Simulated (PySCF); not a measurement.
**Vertical excitation energies**

C₆H₁₂O.
Atom-mapped SMILES: `[CH2:1]=[CH:2][O:3][CH2:4][CH2:5][CH2:6][CH3:7]` (hydrogens: H8, H9 on C1; H10 on C2; H11, H12 on C4; H13, H14 on C5; H15, H16 on C6; H17, H18, H19 on C7)

Level of theory: TDDFT B3LYP/def2-SVPD, vertical, gas phase, core orbitals frozen in the response (PySCF 2.14.0, density-fitted response routines). Isolated species at its GFN2-xTB geometry (one conformer only). Torsions of this conformer, `[CH2:1]=[CH:2][O:3][CH2:4][CH2:5][CH2:6][CH3:7]`: C1–C2–O3–C4 0°, C2–O3–C4–C5 180°, O3–C4–C5–C6 180°, C4–C5–C6–C7 180°.

| state | E (eV) | λ (nm) | ν̃ (cm⁻¹) | f | symmetry | main configurations (H = HOMO, L = LUMO) |
| --- | --- | --- | --- | --- | --- | --- |
| S1 | 6.21 | 199.7 | 50070 | 0.034 | A″ | H→L (75%), H→L+2 (22%) |
| S2 | 6.55 | 189.4 | 52800 | 0.0063 | A″ | H→L+3 (61%), H→L+2 (20%), H→L (14%) |
| S3 | 6.68 | 185.7 | 53850 | 0.0080 | A″ | H→L+2 (52%), H→L+3 (31%), H→L (9%) |
| S4 | 7.09 | 174.8 | 57200 | 0.323 | A′ | H→L+1 (92%) |
| S5 | 7.25 | 170.9 | 58510 | 0.0009 | – | H→L+4 (86%) |
| S6 | 7.34 | 168.9 | 59190 | 0.013 | A′ | H→L+5 (97%) |
| S7 | 7.46 | 166.1 | 60200 | 0.0023 | A″ | H→L+6 (91%) |
| S8 | 7.84 | 158.2 | 63210 | 0.0084 | A″ | H→L+7 (87%) |

Triplets (Tamm–Dancoff): T1 4.56 eV, H→L+1 (96%); T2 6.12 eV, H→L (64%), H→L+2 (31%); T3 6.47 eV, H→L+3 (66%), H→L (17%), H→L+2 (9%).

The lowest singlet lies at 6.21 eV (200 nm, ultraviolet) and is of moderate strength; its leading configuration is HOMO→LUMO (75%). The most intense listed level is S4 at 7.09 eV (175 nm, f = 0.323), 0.88 eV above S1. Löwdin shares by element: HOMO carbon 59% or more, oxygen 26%, hydrogen 4% or more; LUMO carbon 47% or more (atoms not listed hold the other 53%). The oscillator strengths of these states sum to 0.396; summed over the whole spectrum of an exact calculation they would give the number of electrons, 56 (Thomas–Reiche–Kuhn). The listed states span 1.63 eV, and the widest gap between neighbours is 0.42 eV (S3 to S4). Weighted by f, the mean energy of these states is 7.03 eV. No computed singlet lies in the visible range (380 to 750 nm); the lowest, at 200 nm, stands 2.94 eV above its violet end (3.26 eV). Symmetry labels in Cs follow from the direction of the transition dipole and are given only for states with f of 0.002 or more. Only the lowest 8 singlets were computed, as vertical energies without vibronic structure.

Run time: the TDDFT B3LYP/def2-SVPD run behind this (19 atoms in its input) took 46 s on one thread (processor not recorded).
